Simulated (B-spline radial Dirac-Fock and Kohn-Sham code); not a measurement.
# Elastic scattering of 200 eV electrons by atomic protactinium

Calculated with an atomic code on a B-spline grid, using relativistic (Dirac) partial waves in the static field of the Dirac-Fock atom with Furness-McCarthy exchange, without polarisation or absorption potentials. Below a few hundred eV the neglected polarisation potential matters, most of all at small angles.

The run's input, task.json:

```json
{"items": [{
  "Z": 91,
  "q": 0,
  "cfg": [[1, 0, 2], [2, 0, 2], [2, 1, 6], [3, 0, 2], [3, 1, 6], [3, 2, 10], [4, 0, 2], [4, 1, 6], [4, 2, 10], [4, 3, 14], [5, 0, 2], [5, 1, 6], [5, 2, 10], [5, 3, 2], [6, 0, 2], [6, 1, 6], [6, 2, 1], [7, 0, 2]],
  "A": 231,
  "rrms": 5.6995,
  "do": "elastic",
  "energies": [[200, 0]],
  "theta": [0, 1, 2, 3, 5, 7, 10, 15, 20, 25, 30, 40, 50, 60, 70, 80, 90, 100, 110, 120, 130, 140, 150, 160, 170, 180]
}]}
```

Run with: `python xray2_run.py task.json out`

```
θ (°)  dσ/dΩ (a₀²/sr)  Sherman function
    0             195             0.000
    1             192            -0.001
    2             181            -0.001
    3             165            -0.002
    5             123            -0.003
    7            80.7            -0.006
   10            36.1            -0.013
   15            10.6            -0.024
   20            8.43             0.008
   25            8.24             0.040
   30            6.43             0.071
   40            1.68             0.171
   50           0.572            -0.175
   60            1.57            -0.191
   70            1.56            -0.138
   80           0.818            -0.025
   90           0.443             0.224
  100           0.291             0.309
  110           0.114             0.059
  120           0.253            -0.277
  130           0.620            -0.153
  140           0.555            -0.120
  150           0.102            -0.156
  160           0.167             0.126
  170           0.978             0.025
  180            1.49             0.000
```

The total elastic cross section is 25.7 a₀², the first transport cross section 7.31 a₀² and the second, weighted with (3/2) sin²θ, 10.8 a₀². The mean deflection is ⟨1 − cos θ⟩ = 0.284, and 8.3 % of the collisions scatter beyond 90°.

On this grid of angles the cross section has minima near 50°, 110°, 150°, from interference among the few low partial waves with large phase shifts.
